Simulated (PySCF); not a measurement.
From one molecule to another.

First species: C5H7NOSi.
SMILES: `O=CNC1=C[SiH2]C=C1`

Second species: C5H5Cl2F.
SMILES with atom numbers: `[CH2:1]=[C:2]1[C@@H:3]([F:4])[C@H:5]([Cl:6])[C@@H:7]1[Cl:8]` (hydrogens: H9, H10 on C1; H11 on C3; H12 on C5; H13 on C7)

Levels: PBE0/def2-SVPD for dipole moment, HOMO energy, LUMO energy, HOMO–LUMO gap, static isotropic polarisability and electronic spatial extent ⟨r²⟩ about the centre of nuclear charge; TDDFT PBE0/def2-SVPD for lowest singlet excitation; TDA PBE0/def2-SVPD for lowest triplet excitation (Tamm–Dancoff); GFN2-xTB for rotational constant A and rotational constant C. Geometries: GFN2-xTB. Each species is one conformer at its optimised geometry, gas phase, non-relativistic unless stated; the electronic structure was computed with PySCF and density fitting.

Dipoles, sizes and rotational constants follow the conformer. The torsions of the flexible species, by atom-mapped SMILES:
- `[O:1]=[CH:2][NH:3][C:4]1=[CH:5][SiH2:6][CH:7]=[CH:8]1`: O1–C2–N3–C4 0°, C2–N3–C4–C5 0°

Values for the first species:

```
Dipole moment                                                     : 3.76 D
HOMO energy                                                       : -6.54 eV
LUMO energy                                                       : -1.65 eV
HOMO–LUMO gap                                                     : 4.89 eV
Lowest singlet excitation                                         : 4.07 eV
Lowest triplet excitation (Tamm–Dancoff)                          : 2.54 eV
Static isotropic polarisability                                   : 95.2 au
Electronic spatial extent ⟨r²⟩ about the centre of nuclear charge : 1270 bohr²
Rotational constant A                                             : 4.103 GHz
Rotational constant C                                             : 0.873 GHz
```

(1) Estimate the same properties for the second species, and the change in each.

Answers

(1) 
| property | first | second | second less first |
| --- | --- | --- | --- |
| dipole moment | 3.76 D | 2.20 D | -1.56 D |
| HOMO energy | -6.54 eV | -8.29 eV | -1.75 eV |
| LUMO energy | -1.65 eV | -1.64 eV | +0.01 eV |
| HOMO–LUMO gap | 4.89 eV | 6.65 eV | +1.76 eV |
| lowest singlet excitation | 4.07 eV | 5.59 eV | +1.52 eV |
| lowest triplet excitation (Tamm–Dancoff) | 2.54 eV | 3.90 eV | +1.36 eV |
| static isotropic polarisability | 95.2 au | 85.4 au | -9.8 au |
| electronic spatial extent ⟨r²⟩ about the centre of nuclear charge | 1270 bohr² | 1335 bohr² | +65 bohr² |
| rotational constant A | 4.103 GHz | 1.637 GHz | -2.466 GHz |
| rotational constant C | 0.873 GHz | 0.801 GHz | -0.072 GHz |

On the first: S1 lies 0.82 eV below the HOMO–LUMO gap; its leading configuration is HOMO→LUMO, weight 0.98. The principal polarisabilities are 62.1, 95.8 and 127.7 au; their mean is the isotropic value.

On the second: The polarisability is 12.66 Å³ as a volume (1 au = 0.148185 Å³), or 1.10 au for each of the 78 electrons. The dipole matches unit charges of opposite sign 0.46 Å apart (1 e·Å = 4.8032 D).

Run times: of two timed runs behind this (TDDFT PBE0/def2-SVPD; inputs of 13 to 15 atoms), the shorter took 87 s of wall time and the longer 90 s, on one thread of Arm Neoverse N1 (where recorded). Some hosts were shared with other jobs, which can slow a run.
